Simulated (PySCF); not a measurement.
Mapped SMILES: `[SiH3:1][C@@H:2]1[CH:3]=[C:4]([Cl:5])[CH2:6]1`. Hydrogens are named by the atom that carries them. Ha(C6) is cis to Si1 on the ring; Hb(C6) is trans to Si1 on the ring.

Geometry: PBE0-D3(BJ)/def2-SVP; GIAO absolute shieldings from PySCF 2.14, gas phase, non-relativistic, averaged over equivalent atoms.

At PBE0/pcSseg-0 (76 basis functions, 10 s wall time on 1 thread of an Arm Neoverse N1, shared host):
| atoms | σ (ppm) |
| --- | --- |
| Si1 | 447.9 |
| C3 | 45.8 |
| C4 | 48.2 |
| C6 | 148.6 |
| C2 | 172.8 |
| Cl5 | 744.1 |
| H(C3) | 27.21 |
| H(Si1) | 28.76 |
| Hb(C6) | 29.87 |
| Ha(C6) | 30.44 |
| H(C2) | 30.70 |

**Question.** Estimate the result of repeating the calculation with LDA/pcSseg-1.

**Answer.** 
```
 atoms  σ at LDA/pcSseg-1  change
   Si1              387.0   -60.9
    C3               36.2    -9.6
    C4               37.2   -11.0
    C6              134.3   -14.3
    C2              154.3   -18.5
   Cl5              650.0   -94.1
 H(C3)              24.90   -2.31
H(Si1)              26.72   -2.04
Hb(C6)              27.73   -2.14
Ha(C6)              28.32   -2.12
 H(C2)              28.34   -2.36
```

The largest change is at Cl5 (chlorine bonded to C). Cost: 151 basis functions, 24 s wall time on 1 thread of an Arm Neoverse N1, shared host. The order of the carbon signals is the same at both levels.

Carbons that carry Cl, above all several Cl atoms, come out too deshielded, partly because spin–orbit coupling is missing.
